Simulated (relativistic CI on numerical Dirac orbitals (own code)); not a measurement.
Computed by Dirac-Coulomb-Breit CI, orbitals from a KLI potential per configuration, a model potential for QED, unscaled Slater integrals (own radial code, finite nucleus).

The strongest absorption lines from the ground level of an ion, among the configurations computed and to levels below about 126 eV (vacuum wavelength in Å, gf): 99.330 (4.4), 103.81 (6.2), 155.52 (1.6), 161.30 (22), 162.64 (2.1), 168.15 (12), 174.94 (2), 176.49 (1.5).

Which ion is it?
A. Fl¹⁴⁺
B. Cn¹⁰⁺
C. Ds⁸⁺
D. Fl¹²⁺

D. Fl¹²⁺ has 102 electrons and the ground level 6p6 6d2 3F_2; the strongest line goes to 6p5 6d3 3G°_3. The pattern of lines fixes the number of electrons, and along that sequence the line energies rise steadily with the charge (about as its square where n changes within one kind of shell, about linearly where n is kept but much faster in heavy ions where fine structure, which grows about as Z⁴, sets the gap, and irregularly where shells cross), which fixes Z. Configurations outside the model, such as inner-shell arrays, can give stronger lines. At this charge energies of transitions that change n are usually good to better than 1 %, and those within a shell (Δn = 0) to a few per cent. Terms inside the open d or f shell come out 10 to 20 % too wide with unscaled integrals. Levels and lines within the n = 5 or 6 shells can be off by up to 10 % or somewhat more, and those that change n by about 2 %, since core polarisation is missing.

LS names give the leading component of a level, which can be under half, so a name can repeat, a term be missing and a line seem to break the LS rules.

The run behind this took 2.2 s on one thread of Arm Neoverse V1. The host was shared with other jobs, which can slow a run.
